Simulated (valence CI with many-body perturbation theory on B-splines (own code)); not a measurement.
## E1 line list for Pa LXI

Computed by valence CI with perturbative core correlation (CI+MBPT): three valence electrons over a frozen Dirac-Fock core [Ar] 3d10, a basis of 11 s, 11 p, 10 d, 8 f, 5 g, 2 h functions for each j, with the one-electron correlation potential Σ1 (screened to all orders), the two-electron term Σ2, the three-electron term Σ3, Breit, model QED; selected single and double excitations, second order for the rest, scaled by the run's own slope (own B-spline code, finite nucleus).

The last digits are not significant, and no measured levels were compared; by estimate large intervals hold to a few tenths of a per cent, small ones and those within an open d or f shell to about a per cent.

Lines 201 to 250 of 555 in falling wavelength, among levels below 112.86 Ry, chosen from the strongest by gf and those to the six lowest levels. Wavelengths and rates use the calculated energies. Electric multipoles are in the length gauge, E1 and E2 with the static RPA response of the core. Weak lines are less certain than strong ones. Lines between different terms over intervals too small for the method are left out, as are lines whose strength nearly cancels. Where a level lies close to another of its J and parity, the split of strength between their lines is uncertain. The highest levels of a list are the least certain.

Levels are named by their leading jj configuration (3d3/2^4 stands for four electrons in 3d with j = 3/2), which in mixed levels can hold well under half, so a name can repeat and another be missing. Letters in brackets count levels of one name in rising energy.

```tsv
λ vac (nm)	Upper	Lower	A (s⁻¹)	S (a.u.)
4.323	(4s 4d5/2 4f5/2) J=5/2 [b]	(4s 4d3/2 4d5/2) J=3/2 [b]	2.58e+11	6.16e-02
4.322	(4p1/2 4p3/2 4d5/2) J=5/2 [b]	(4p1/2 4p3/2^2) J=3/2	1.30e+12	3.11e-01
4.321	(4s 4p3/2 4d5/2) J=7/2 [a]	(4s 4p3/2^2) J=5/2	7.24e+11	2.30e-01
4.307	(4p1/2 4p3/2 4f5/2) J=1/2	(4p1/2 4p3/2 4d3/2) J=1/2 [b]	4.19e+11	3.31e-02
4.303	(4p1/2 4d5/2^2) J=3/2	(4p1/2 4p3/2 4d5/2) J=3/2 [a]	6.08e+11	9.57e-02
4.303	(4s 4p1/2 4f5/2) J=3/2	(4s 4p1/2 4d3/2) J=1/2	4.27e+11	6.72e-02
4.301	(4p1/2 4p3/2 4f7/2) J=7/2 [a]	(4p1/2 4p3/2 4d3/2) J=5/2 [b]	4.99e+11	1.57e-01
4.299	(4s 4d5/2 4f5/2) J=3/2 [b]	(4s 4d3/2 4d5/2) J=3/2 [b]	4.28e+11	6.71e-02
4.297	(4s^2 4f5/2) J=5/2	(4s^2 4d3/2) J=3/2	4.16e+11	9.77e-02
4.295	(4s 4p3/2 4f5/2) J=3/2 [b]	(4s 4p3/2 4d3/2) J=1/2 [b]	4.90e+11	7.66e-02
4.292	(4p3/2^2 4d5/2) J=5/2 [b]	(4p3/2^3) J=3/2	1.82e+12	4.26e-01
4.292	(4s 4d5/2 4f5/2) J=7/2 [b]	(4s 4p3/2 4f5/2) J=7/2 [a]	2.48e+11	7.74e-02
4.290	(4s 4d3/2 4d5/2) J=7/2 [b]	(4s 4p3/2 4d3/2) J=5/2 [a]	1.44e+11	4.50e-02
4.289	(4s 4p3/2 4f5/2) J=5/2 [b]	(4s 4p3/2 4d3/2) J=3/2 [b]	5.33e+11	1.24e-01
4.287	(4s 4d3/2 4f5/2) J=3/2 [a]	(4s 4d3/2^2) J=3/2	3.00e+11	4.67e-02
4.278	(4s 4d5/2 4f5/2) J=1/2	(4s 4p3/2 4f5/2) J=3/2 [a]	4.90e+11	3.79e-02
4.275	(4s 4d5/2 4f5/2) J=5/2 [b]	(4s 4d3/2 4d5/2) J=5/2 [b]	2.70e+11	6.25e-02
4.271	(4s 4p1/2 4d5/2) J=5/2 [b]	(4s 4p1/2 4p3/2) J=5/2	1.62e+11	3.73e-02
4.268	(4p1/2 4d5/2^2) J=9/2	(4p1/2 4p3/2 4d5/2) J=9/2	2.27e+11	8.72e-02
4.265	(4s 4d3/2 4f5/2) J=3/2 [b]	(4s 4d3/2^2) J=1/2	4.53e+11	6.94e-02
4.259	(4s 4d3/2 4f5/2) J=5/2 [a]	(4s 4d3/2^2) J=3/2	2.41e+11	5.52e-02
4.256	(4s 4d3/2 4f5/2) J=5/2 [b]	(4s 4d3/2^2) J=5/2	2.81e+11	6.41e-02
4.248	(4s 4d5/2 4f5/2) J=9/2	(4s 4d3/2 4d5/2) J=9/2	3.19e+11	1.21e-01
4.243	(4s 4p3/2 4f5/2) J=3/2 [a]	(4s 4p3/2 4d3/2) J=1/2 [a]	3.55e+11	5.36e-02
4.241	(4s 4d3/2 4f5/2) J=7/2 [b]	(4s 4d3/2^2) J=5/2	6.90e+11	2.08e-01
4.238	(4s 4d3/2 4f5/2) J=1/2	(4s 4d3/2^2) J=1/2	7.04e+11	5.29e-02
4.238	(4s 4p1/2 4d5/2) J=3/2	(4s 4p1/2 4p3/2) J=5/2	2.73e+10	4.10e-03
4.236	(4s 4d5/2^2) J=3/2	(4s 4p3/2 4d5/2) J=3/2 [a]	4.62e+11	6.93e-02
4.231	(4s 4p3/2 4f5/2) J=5/2 [a]	(4s 4p3/2 4d3/2) J=3/2 [a]	6.03e+11	1.35e-01
4.228	(4s 4d5/2^2) J=5/2	(4s 4p3/2 4d5/2) J=5/2 [a]	7.34e+11	1.64e-01
4.227	(4s 4p3/2 4f5/2) J=7/2 [b]	(4s 4p3/2 4d3/2) J=5/2 [b]	9.38e+11	2.80e-01
4.219	(4s 4d5/2 4f5/2) J=7/2 [b]	(4s 4d3/2 4d5/2) J=7/2 [b]	1.08e+11	3.20e-02
4.217	(4s 4p3/2 4f5/2) J=7/2 [a]	(4s 4p3/2 4d3/2) J=5/2 [a]	8.34e+11	2.47e-01
4.208	(4s 4d5/2 4f5/2) J=3/2 [a]	(4s 4d3/2 4d5/2) J=3/2 [a]	6.84e+11	1.01e-01
4.195	(4p1/2 4d5/2^2) J=7/2	(4p1/2 4p3/2 4d5/2) J=7/2 [a]	2.15e+11	6.27e-02
4.188	(4s 4d5/2 4f5/2) J=5/2 [a]	(4s 4d3/2 4d5/2) J=5/2 [a]	6.55e+11	1.42e-01
4.187	(4s 4p3/2 4f5/2) J=1/2	(4s 4p3/2 4d3/2) J=1/2 [a]	4.98e+11	3.61e-02
4.186	(4s 4p3/2 4f7/2) J=9/2 [a]	(4s 4p3/2 4d3/2) J=7/2	8.35e+11	3.02e-01
4.180	(4s 4d3/2 4d5/2) J=5/2 [b]	(4s 4p3/2 4d3/2) J=5/2 [a]	2.66e+11	5.75e-02
4.173	(4s 4d3/2 4d5/2) J=5/2 [b]	(4s 4p3/2 4d3/2) J=3/2 [a]	2.59e+11	5.57e-02
4.166	(4s 4d5/2 4f5/2) J=7/2 [a]	(4s 4d3/2 4d5/2) J=7/2 [a]	5.14e+11	1.47e-01
4.165	(4s 4p3/2 4f7/2) J=5/2 [a]	(4s 4p3/2 4d3/2) J=3/2 [b]	1.52e+11	3.25e-02
4.163	(4s 4p3/2 4d5/2) J=7/2 [b]	(4s 4p3/2^2) J=5/2	7.97e+11	2.27e-01
4.152	(4p1/2 4p3/2 4f5/2) J=7/2 [b]	(4p1/2 4p3/2 4d3/2) J=5/2 [b]	8.32e+11	2.35e-01
4.151	(4p1/2^2 4f5/2) J=5/2	(4p1/2^2 4d3/2) J=3/2	6.03e+11	1.28e-01
4.150	(4s 4p1/2 4f5/2) J=7/2	(4s 4p1/2 4d3/2) J=5/2	5.03e+11	1.42e-01
4.136	(4p1/2 4p3/2 4f5/2) J=5/2 [a]	(4p1/2 4p3/2 4d3/2) J=3/2 [a]	7.75e+11	1.62e-01
4.134	(4s 4d3/2 4f5/2) J=5/2 [b]	(4s 4d3/2^2) J=3/2	7.78e+11	1.63e-01
4.128	(4s 4d3/2 4d5/2) J=3/2 [b]	(4s 4p3/2 4d3/2) J=3/2 [a]	2.27e+11	3.16e-02
4.127	(4p1/2 4p3/2 4f5/2) J=3/2 [a]	(4p1/2 4p3/2 4d3/2) J=1/2 [a]	3.26e+11	4.53e-02
```

The calculation behind this took 1.7 min (wall time) on one thread of Arm Neoverse V1. The host was shared with other jobs.
